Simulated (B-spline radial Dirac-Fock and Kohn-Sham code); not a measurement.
# Characteristic X-ray lines: Es⁶⁰⁺

System: einsteinium as Es⁶⁰⁺ in the configuration 1s2 2s2 2p6 3s2 3p6 3d10 4s2 4p6 4d3.

Calculated with a radial finite-basis atomic code, using Dirac-Fock (average of configuration) total-energy differences with a finite nucleus, the Breit interaction including its frequency dependence, and self-energy and vacuum-polarisation corrections. A line energy is the difference of two single-hole energies; the list is a selection of electric-dipole transitions between resolved j subshells. Correlation energy is missing from these numbers.

| line | energy (eV) | wavelength (Å) |
| --- | --- | --- |
| K-N3 | 137709.6 | 0.090033 |
| K-N2 | 137263.5 | 0.090326 |
| K-M3 | 133299.7 | 0.093012 |
| K-M2 | 131958.9 | 0.093957 |
| K-L3 | 118026.9 | 0.10505 |
| K-L2 | 112537.5 | 0.11017 |
| L1-N3 | 26093.6 | 0.47515 |
| L1-N2 | 25647.6 | 0.48341 |
| L2-N1 | 24531.8 | 0.50540 |
| L1-M3 | 21683.8 | 0.57178 |
| L2-M4 | 21375.6 | 0.58003 |
| L1-M2 | 20342.9 | 0.60947 |
| L3-N1 | 19042.4 | 0.65110 |
| L2-M1 | 19013.1 | 0.65210 |
| L3-M5 | 16145.0 | 0.76794 |
| L3-M4 | 15886.2 | 0.78045 |
| L3-M1 | 13523.7 | 0.91679 |
| M1-N3 | 6158.9 | 2.0131 |
| M1-N2 | 5712.9 | 2.1702 |
| M2-N1 | 5110.4 | 2.4261 |
| M4-N3 | 3796.4 | 3.2658 |
| M3-N1 | 3769.6 | 3.2891 |
| M5-N3 | 3537.6 | 3.5047 |
| M4-N2 | 3350.4 | 3.7006 |
